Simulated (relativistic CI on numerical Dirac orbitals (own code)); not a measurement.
# Energy levels of Bk

Computed by Dirac-Coulomb-Breit CI, separate exchange-only KLI orbitals for each configuration, model QED, valence Slater integrals scaled by 0.85, P86 correlation estimate, and configurations built on the next ion tied to the tabulated ionisation energy (semi-empirical) (own radial code, finite nucleus).

Configuration list (outside the closed core [Rn]): 5f9 7s2, 5f8 7s2 6d, 5f8 7s2 7p, 5f9 7s 8s, 5f9 7s 9s, 5f8 7s2 9s, 5f10 7f, 5f10 7s, 5f8 7s 8s2, 5f8 7s2 8s, 5f11, 5f9 8s2, 5f10 8s. Levels of other configurations are missing.

| No. | Configuration | Term | J | E (eV) | % | Next component (%) | Landé g | jj configuration (%) |
| --- | --- | --- | --- | --- | --- | --- | --- | --- |
| 1 | 5f8 7s2 6d | 8G | 13/2 | 0.0000 | 38 | 27 8F | 1.429 | 5f5/2^5 5f7/2^3 6d3/2 (31) |
| 2 | 5f8 7s2 6d | 8F | 11/2 | 0.0524 | 30 | 20 8D | 1.483 | 5f5/2^5 5f7/2^3 6d3/2 (37) |
| 3 | 5f8 7s2 6d | 8G | 15/2 | 0.1468 | 67 | 19 6H | 1.418 | 5f5/2^5 5f7/2^3 6d5/2 (26) |
| 4 | 5f9 7s2‡ | 6H° | 15/2 | 0.1507 | 72 | 23 4I° | 1.288 | 5f7/2^3 (59) |
| 5 | 5f8 7s2 6d | 8D | 9/2 | 0.2746 | 29 | 25 8F | 1.558 | 5f5/2^5 5f7/2^3 6d3/2 (41) |
| 6 | 5f8 7s2 6d | 8G | 7/2 | 0.5138 | 41 | 21 8F | 1.417 | 5f5/2^4 5f7/2^4 6d3/2 (30) |
| 7 | 5f8 7s2 6d | 8G | 9/2 | 0.5558 | 44 | 12 6F | 1.431 | 5f5/2^5 5f7/2^3 6d3/2 (28) |
| 8 | 5f8 7s2 6d | 8G | 11/2 | 0.5935 | 37 | 33 8D | 1.469 | 5f5/2^5 5f7/2^3 6d3/2 (25) |
| 9 | 5f8 7s2 6d | 8G | 5/2 | 0.6159 | 29 | 23 8F | 1.514 | 5f5/2^5 5f7/2^3 6d3/2 (29) |
| 10 | 5f8 7s2 6d | 8H | 17/2 | 0.6981 | 74 | 21 6I | 1.375 | 5f5/2^5 5f7/2^3 6d5/2 (40) |
| 11 | 5f8 7s2 6d | 8F | 13/2 | 0.7672 | 50 | 18 8G | 1.452 | 5f5/2^5 5f7/2^3 6d5/2 (34) |
| 12 | 5f8 7s2 6d | 8D | 7/2 | 0.7823 | 41 | 15 8F | 1.623 | 5f5/2^5 5f7/2^3 6d3/2 (34) |
| 13 | 5f8 7s2 6d | 8G | 3/2 | 0.8123 | 57 | 18 6F | 1.127 | 5f5/2^4 5f7/2^4 6d3/2 (31) |
| 14 | 5f8 7s2 6d | 8G | 1/2 | 0.8856 | 62 | 21 6F | -0.521 | 5f5/2^4 5f7/2^4 6d3/2 (32) |
| 15 | 5f8 7s2 6d | 8H | 11/2 | 0.8881 | 21 | 17 6G | 1.354 | 5f7/2^2 6d3/2 (24) |
| 16 | 5f8 7s2 6d | 8G | 5/2 | 0.9133 | 34 | 21 8D | 1.548 | 5f5/2^5 5f7/2^3 6d3/2 (31) |
| 17 | 5f8 7s2 6d | 6H | 15/2 | 0.9300 | 33 | 32 8H | 1.329 | 5f5/2^5 5f7/2^3 6d5/2 (22) |
| 18 | 5f9 7s2‡ | 6F° | 11/2 | 0.9466 | 39 | 26 4G° | 1.318 | 5f7/2^3 (50) |
| 19 | 5f9 7s2‡ | 6H° | 13/2 | 0.9567 | 84 | 12 4I° | 1.255 | 5f5/2^5 5f7/2^4 (71) |
| 20 | 5f9 7s2‡ | 4F° | 9/2 | 0.9665 | 39 | 31 6F° | 1.299 | 5f7/2^3 (67) |
| 21 | 5f8 7s2 6d | 8P | 9/2 | 0.9712 | 23 | 21 8F | 1.504 | 5f5/2^5 5f7/2^3 6d3/2 (29) |
| 22 | 5f8 7s2 6d | 8F | 3/2 | 1.0589 | 35 | 21 8D | 1.965 | 5f5/2^4 5f7/2^4 6d3/2 (25) |
| 23 | 5f8 7s2 7p‡ | 8D° | 11/2 | 1.0721 | 33 | 26 6F° | 1.497 | 5f5/2^5 5f7/2^3 7p1/2 (38) |
| 24 | 5f8 7s2 6d | 8H | 13/2 | 1.0816 | 55 | 21 6G | 1.326 | 5f5/2^5 5f7/2^3 6d3/2 (24) |
| 25 | 5f8 7s2 7p‡ | 6G° | 13/2 | 1.0946 | 40 | 29 8F° | 1.407 | 5f5/2^5 5f7/2^3 7p1/2 (38) |
| 26 | 5f8 7s2 6d | 6F | 11/2 | 1.1054 | 35 | 25 8F | 1.415 | 5f5/2^5 5f7/2^3 6d5/2 (26) |
| 27 | 5f8 7s2 6d | 8F | 1/2 | 1.1565 | 58 | 22 6D | 3.092 | 5f5/2^5 5f7/2^3 6d3/2 (26) |
| 28 | 5f8 7s2 6d | 6F | 11/2 | 1.1789 | 29 | 15 8H | 1.366 | 5f5/2^5 5f7/2^3 6d5/2 (24) |
| 29 | 5f8 7s2 6d | 8F | 7/2 | 1.1800 | 24 | 18 6D | 1.556 | 5f5/2^5 5f7/2^3 6d3/2 (23) |
| 30 | 5f8 7s2 6d | 8H | 9/2 | 1.2897 | 31 | 21 6G | 1.300 | 5f5/2^5 5f7/2^3 6d3/2 (29) |

Energies count from the lowest computed level; ° marks odd parity. Filled j subshells are mostly left out of the jj labels. ‡ marks configurations that were not tied to measured data.

The mean weight of the leading LS term, summed over parents, in these 30 levels is 43 %, and that of the leading jj configuration (from the same eigenvectors) 34 %.

Configurations that consist of the next ion and one excited electron were tied to the tabulated ionisation energy; Rydberg ones are usually within 1,000 to 3,000 cm⁻¹ and the lowest ones within about 6,000 (9,000 in d shells), while levels on excited terms of the next ion carry the error of that term, and the other configurations can be misplaced by 10,000 cm⁻¹ or more. Rates follow the energies as ν³ (E1, M1) or ν⁵ (E2), so rates, branching and lifetimes can be off by large factors. The fine structure of a lone outer electron comes out too small, for d and f at times inverted, and misplaced configurations move strength between like terms. The computed lowest level isn't the tabulated ground level, which NIST ASD gives as 5f9 7s2 6H°15/2.

LS names give the leading component of a level, which can be under half, so a name can repeat, a term be missing and a line seem to break the LS rules.

Run time: the calculation behind this needed 46 s of wall time on one thread (processor not recorded).
